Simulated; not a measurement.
Reactions of `[OH][In]([OH])[Br]`.

Calculated with an electronic-structure code (gas phase, PBE0-D4/def2-TZVP geometries, no zero-point term in ΔE). CCSD(T)/CBS is the MP2 limit (def2-TZVPP, def2-QZVPP) plus CCSD(T) − MP2 in def2-TZVPP, frozen cores. This one scheme is used for every species. Functionals use def2-TZVPP. def2 core potentials past Kr. For Br, Ga, In, Y outer-core shells are correlated without core-valence functions, which leaves a few kJ/mol of doubt a bond. Scalar relativity is left out up to krypton. Each species was taken in one conformer, which may not be the lowest.

```tsv
reaction	ωB97M-V (eV)	r2SCAN-D4 (eV)	MP2/CBS(def2) (eV)	B2PLYP (eV)	CCSD(T)/CBS(def2) (eV)
`[OH][In]([OH])[Br]` + `[CH3][Ga]([Br])[Br]` → `[CH3][In]([OH])[Br]` + `[OH][Ga]([Br])[Br]`	-0.28	-0.29	-0.26	-0.30	-0.24
`[OH][In]([OH])[Br]` + `BC(=C)Br` → `[OH][In]([Br])[Br]` + `BC(=C)O`	-1.06	-1.09	-0.90	-1.01	-0.97
`[OH][In]([OH])[Br]` + `C/N=C/O` → `[OH][InH][Br]` + `CN=C(O)O`	0.44	0.43	0.68	0.58	0.62
`[OH][In]([OH])[Br]` + H–F → `[OH][In]([OH])[F]` + HBr	0.82	0.80	0.94	0.80	0.88
`[OH][In]([OH])[Br]` + `[CH3][Y]([OH])[F]` → `[OH][In]([F])[Br]` + `[CH3][Y]([OH])[OH]`	0.31	0.34	0.34	0.32	0.33
`[OH][In]([OH])[Br]` + `CC(C)=CF` → `[OH][In]([OH])[F]` + `CC(C)=CBr`	0.64	0.62	0.45	0.58	0.54
`[OH][In]([OH])[Br]` + `N[SiH]1N=C1Cl` → `[NH2][In]([OH])[Br]` + `O[SiH]1N=C1Cl`	-0.25	-0.23	-0.25	-0.24	-0.24
```

Largest T1 diagnostic: 0.017, for `[OH][In]([OH])[F]`.

Wall times of runs on species here (2 to 12 atoms): PBE0-D4/def2-TZVPP single point (21 runs), 0.15 to 15 s each on 2 to 4 threads; PBE0-D4/def2-TZVP vibrational analysis (18 runs), 1.2 s to 7.5 min each on 2 to 4 threads, plus one NVIDIA H100 GPU for 2 of the runs. They ran on various AMD EPYC, Arm Neoverse and Intel Xeon processors (where recorded). Some hosts and some GPUs were shared, so the times are rough. The program was a development build.
